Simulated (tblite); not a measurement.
Species: C4H11NOSi.
Bonds: O1–Si2, Si2–N3, N3–C4, C4–C5, C5–C6, C6–C7, N3–C7. Hydrogens: H8 on O1; H9, H10 on Si2; H11, H12 on C4; H13, H14 on C5; H15, H16 on C6; H17, H18 on C7.

Computed with GFN2-xTB (tblite), gas phase: Langevin dynamics at 200 K from the optimised GFN2-xTB geometry, time step 0.5 fs, friction 0.01 fs⁻¹, 2000 steps. Over the second half of the run the saved frames average 184 K.

The optimised geometry, where the run starts:
```
atom  x, y, z in Å
O1      3.098    0.265   -0.095
Si2     2.008   -0.887    0.262
N3      0.425   -0.247    0.116
C4     -0.755   -0.880    0.654
C5     -1.796    0.234    0.613
C6     -1.497    0.891   -0.734
C7      0.016    0.688   -0.920
H8      3.068    1.112    0.342
H9      2.093   -1.338    1.652
H10     2.409   -1.908   -0.707
H11    -0.555   -1.253    1.658
H12    -1.082   -1.727    0.031
H13    -1.611    0.935    1.428
H14    -2.817   -0.134    0.687
H15    -1.773    1.944   -0.753
H16    -2.045    0.380   -1.526
H17     0.237    0.307   -1.924
H18     0.569    1.625   -0.796
```

t = 650 fs, T = 206 K, E(pot) 0.468 eV above the start
```
atom  x, y, z in Å  |  force x, y, z in eV/Å
O1      3.135   -0.759    0.907    0.788   1.016  -0.224
Si2     1.635   -1.310    1.083   -0.448  -0.234   0.601
N3      0.581   -0.956   -0.244   -0.329   0.331   0.368
C4     -0.861   -1.159   -0.067    1.523   0.102  -0.205
C5     -1.424    0.277    0.105    1.068  -1.713   0.876
C6     -0.461    1.176   -0.669    0.263   0.374   1.416
C7      0.641    0.206   -1.125    0.126  -0.484   0.938
H8      3.413    0.175    0.922   -0.432  -0.899  -0.027
H9      1.123   -0.755    2.405    0.131  -0.292  -0.587
H10     1.933   -2.774    1.146   -0.284   0.599  -0.103
H11    -0.999   -1.891    0.713   -0.358   0.246   0.550
H12    -1.173   -1.634   -0.969   -0.693  -0.195  -0.954
H13    -1.390    0.391    1.194   -0.313   0.682  -0.314
H14    -2.389    0.266   -0.306   -1.412   0.381  -0.119
H15    -0.179    2.030    0.009    0.297  -0.839  -0.759
H16    -0.961    1.586   -1.514   -0.290   0.447  -0.714
H17     0.391   -0.133   -2.111   -0.199  -0.236  -0.779
H18     1.657    0.533   -1.142    0.561   0.716   0.036
```

t = 750 fs, T = 218 K, E(pot) 0.386 eV above the start
```
atom  x, y, z in Å  |  force x, y, z in eV/Å
O1      3.049   -0.748    0.616    1.992  -0.560  -0.879
Si2     1.637   -1.417    0.991    0.681  -1.079   1.185
N3      0.554   -0.981   -0.210    0.491   1.142  -1.490
C4     -0.850   -1.173   -0.139    0.090   0.160   0.398
C5     -1.400    0.235    0.155    0.402  -0.598   1.665
C6     -0.340    1.194   -0.421   -0.145  -1.051   0.947
C7      0.697    0.249   -1.028   -0.221  -1.040  -0.061
H8      3.803   -1.233    0.199   -1.278   0.726   0.569
H9      1.541   -0.834    2.331   -0.337  -0.012   0.116
H10     1.708   -2.929    1.075   -0.132   0.729  -0.130
H11    -1.054   -1.936    0.607   -0.335   0.105   0.096
H12    -1.181   -1.512   -1.104   -0.470  -0.273  -0.630
H13    -1.444    0.323    1.276   -0.040   0.150  -0.910
H14    -2.391    0.321   -0.219   -0.696   0.390  -0.423
H15     0.079    1.780    0.398    0.317  -0.192  -0.026
H16    -0.756    1.890   -1.079   -0.630   0.883  -1.341
H17     0.523   -0.087   -2.091   -0.232   0.662   0.787
H18     1.672    0.696   -0.981    0.543  -0.145   0.129
```

t = 850 fs, T = 176 K, E(pot) 0.298 eV above the start
```
atom  x, y, z in Å  |  force x, y, z in eV/Å
O1      3.099   -1.081    0.486    0.172  -0.102   1.043
Si2     1.543   -1.426    0.915    0.409   0.065  -0.915
N3      0.611   -0.963   -0.461    0.449  -0.184   0.359
C4     -0.824   -1.091   -0.412    0.549   1.240  -0.718
C5     -1.244    0.249    0.225   -0.180   0.074   0.017
C6     -0.176    1.265   -0.236   -0.328   0.264   0.563
C7      0.794    0.382   -0.963    0.607  -1.009  -1.216
H8      3.731   -1.012    1.231   -0.656  -0.128  -0.973
H9      1.309   -0.671    2.114   -0.157   0.249   0.686
H10     1.238   -2.834    1.057    0.087  -0.248   0.106
H11    -1.116   -1.903    0.182   -0.468  -1.216   0.602
H12    -1.176   -1.206   -1.470   -0.055   0.150   0.745
H13    -1.289    0.166    1.315    0.208  -0.111  -0.150
H14    -2.221    0.537   -0.103   -0.651   0.224  -0.215
H15     0.309    1.767    0.613   -0.295  -0.029  -0.242
H16    -0.620    1.989   -0.924    0.171   0.122   0.290
H17     0.493    0.337   -2.013   -0.033   0.098  -0.356
H18     1.855    0.581   -0.972    0.170   0.539   0.373
```

t = 975 fs
```
atom  x, y, z in Å
O1      3.265   -1.551    0.277
Si2     1.746   -1.497    0.938
N3      0.696   -0.860   -0.209
C4     -0.755   -1.030   -0.069
C5     -1.290    0.362    0.172
C6     -0.160    1.297   -0.368
C7      0.868    0.326   -1.000
H8      3.467   -1.719   -0.634
H9      1.874   -0.703    2.188
H10     1.388   -2.930    1.118
H11    -0.943   -1.733    0.784
H12    -1.118   -1.521   -1.030
H13    -1.432    0.550    1.262
H14    -2.268    0.468   -0.254
H15     0.273    1.760    0.517
H16    -0.455    2.075   -1.073
H17     0.674    0.086   -2.037
H18     1.890    0.608   -0.994
```

Task: Estimate the potential energy and the forces of this last frame.

Result: 0.336 eV above the start.

| atom | Fx (eV/Å) | Fy (eV/Å) | Fz (eV/Å) |
| --- | --- | --- | --- |
| O1 | -0.486 | 0.402 | 0.864 |
| Si2 | 1.622 | -0.784 | 0.309 |
| N3 | -1.357 | -0.488 | -0.557 |
| C4 | 0.783 | -1.478 | -0.051 |
| C5 | 0.264 | 0.557 | 0.607 |
| C6 | -0.018 | -0.241 | -0.070 |
| C7 | -0.781 | -0.226 | 0.574 |
| H8 | -0.195 | -0.065 | -0.210 |
| H9 | 0.118 | -0.291 | -0.311 |
| H10 | -0.113 | 0.438 | 0.103 |
| H11 | -0.024 | 0.557 | -0.826 |
| H12 | 0.072 | 0.674 | 0.962 |
| H13 | 0.247 | -0.187 | -0.637 |
| H14 | -0.355 | 0.349 | -0.589 |
| H15 | 0.253 | 0.180 | -0.197 |
| H16 | -0.260 | -0.155 | 0.115 |
| H17 | -0.663 | 0.034 | -0.520 |
| H18 | 0.893 | 0.722 | 0.436 |

The bond farthest from its length at the start is C4–H12 (1.139 against 1.101 Å), and half the difference of its two atoms' forces along it is -0.78 eV/Å (positive lengthens). The largest atomic force is 1.83 eV/Å.

What follows is the cost of the whole dynamics run. On an AMD EPYC 9R45 with one thread (shared host), this took 7.5 s and 0.18 GiB of memory at its peak.
